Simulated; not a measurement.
Polarisability of the californium ion Cf+, [Rn] 5f10 7s1, at imaginary frequency. Method: scalar-relativistic Kohn-Sham, LDA (Slater exchange, Perdew-Wang correlation), spin-polarised, spherical densities, finite nucleus; open shells are filled with parallel spins first (spin-orbit coupling, left out, can overturn this in heavy ions); Fermi nuclear charge, rms radius 5.84 fm (estimated from 0.836 A^(1/3) + 0.57 fm); computed with a radial shooting solver on a logarithmic mesh with Libxc functionals. Response by self-consistent Sternheimer equations with the Hartree and adiabatic LDA kernel, the relativistic mass of each level held fixed and spin-orbit coupling left out.

w (hartree)  alpha1(iw) (bohr^3)
0.00266                    49.10
0.0143                     48.83
0.0360                     47.41
0.0697                     43.40
0.118                      36.12
0.186                      27.16
0.280                      19.19
0.413                      13.44
0.605                      9.565
0.892                      6.775
1.35                       4.553
2.12                       2.748
3.59                       1.399
6.94                      0.5338
17.5                      0.1188

Static values: alpha1 = 49.11 bohr^3 (7.277 angstrom^3; uncoupled 84.43). C6 = 438.5, triple-dipole C9 = 14130 atomic units. One-pole (London) frequency 4 C6 / (3 alpha1^2) = 0.242 hartree, against 0.356 for minus the highest occupied eigenvalue.

Time and hardware: the calculation behind this took 4 s of wall time on one thread (processor not recorded).
